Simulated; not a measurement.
The numbers below are computed, except where a source is named.
Kinetic energies: the exact non-interacting value of the Kohn-Sham orbitals and orbital-free approximations, as 100 (|E| - |E exact|)/|E exact|, negative where the magnitude is too small. Species: Rb+ [Kr]; Mn+ [Ar] 3d5 4s1; Md36+ [Kr] 4d10 4f14 5s2 5p3; K [Ar] 4s1. Code: a radial shooting solver on a logarithmic mesh with Libxc functionals. Model: non-relativistic Kohn-Sham, exchange-only PBE, spin-polarised, spherical densities, point nucleus. Every spin shell is full or empty, so the densities are truly spherical. Functionals are evaluated on that one density, not self-consistently.

functional           Rb+      Mn+    Md36+        K
exact (hartree)  2937.78  1149.48  31417.8  598.980
Thomas-Fermi       -5.81    -6.62    -4.34    -6.99
von Weizsacker    -54.07   -47.25   -66.48   -42.49
TF + vW           +40.11   +46.13   +29.18   +50.52
TF + vW/9          -0.71    -0.76    -0.61    -0.60
TF + vW/5          +3.37    +3.93    +2.36    +4.51
LC94               +0.05    -0.01    +0.06    +0.13
revAPBEK           +0.34    +0.37    +0.21    +0.57
Thakkar            -0.48    -0.38    -0.79    -0.15
LKT               +21.56   +25.47   +15.05   +28.49
PG1               +17.02   +20.31   +11.73   +22.92
DePristo-Kress     -0.07    -0.08    -0.17    +0.05
Ernzerhof          -0.38    -0.31    -0.41    -0.06

Time and hardware: 4 timed runs behind this took 0.1 to 0.16 s of wall time each, on one thread (processor not recorded).
